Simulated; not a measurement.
Consider the ligand exchange at a Ga–C bond: `N[CH2][GaH][SiH3]` + H₂S → `[SiH3][GaH][SH]` + CH₃NH₂.

Gas-phase electronic energies from the program, PBE0-D4/def2-TZVP geometries. CBS: MP2 limit from def2 TZ/QZ plus the TZ coupled-cluster correction, frozen cores. This one scheme is used for every species. DFT in def2-TZVPP. B3LYP here is the variant with VWN-RPA as its local correlation; programs differ in this. For Ga outer-core shells are correlated without core-valence functions, which leaves a few kJ/mol of doubt a bond. Scalar relativity is left out up to krypton. One conformer a species, not always the lowest.

| level | ΔE (kJ/mol) | difference from CCSD(T)/CBS |
| --- | --- | --- |
| r2SCAN-D4 | -135.3 | -7.2 |
| B2PLYP | -133.6 | -5.5 |
| PBE0 | -134.0 | -5.9 |
| B3LYP | -134.4 | -6.3 |
| HF/def2-TZVPP | -143.0 | -14.9 |
| SCS-MP2/def2-TZVPP | -130.0 | -1.9 |
| CCSD(T)/def2-TZVPP | -127.7 | 0.4 |
| SCS-MP2/def2-QZVPP | -130.3 | -2.2 |
| MP2/CBS(def2) | -130.5 | -2.4 |
| CCSD/CBS(def2) | -128.2 | -0.1 |
| CCSD(T)/CBS | -128.1 | 0 |

Largest T1 diagnostic among the species: 0.014.

The D4 term adds +3.4 kJ/mol with B3LYP and +2.0 kJ/mol with PBE0; it sums over pairs of atoms, weighted by their polarisabilities, and B3LYP, whose exchange is more repulsive, gets the larger term. In def2-TZVPP, CCSD(T) changes the Hartree–Fock value by +15.3 kJ/mol (the triples alone add +0.1 kJ/mol) and MP2 changes it by +12.9 kJ/mol.

CCSD(T)/CBS has its own doubt, a few kJ/mol and more with outer-core shells, so smaller differences from it don't rank the levels.

Wall-clock times of runs on species here (3 to 12 atoms): PBE0-D4/def2-TZVPP single point (4 runs), 0.25 to 4 s each on 2 to 4 threads; CCSD(T)/def2-QZVPP single point, 8 s on 2 threads; PBE0-D4/def2-TZVP vibrational analysis (3 runs), 2.9 s to 2.4 min each on 2 threads; PBE0-D4/def2-TZVP relaxation (4 runs), 0.6 to 70 s each on 2 to 4 threads. They ran on Arm Neoverse V2 or Intel Xeon Platinum 8259CL (where recorded). Some hosts were shared, so the times are rough. The program was a development build.
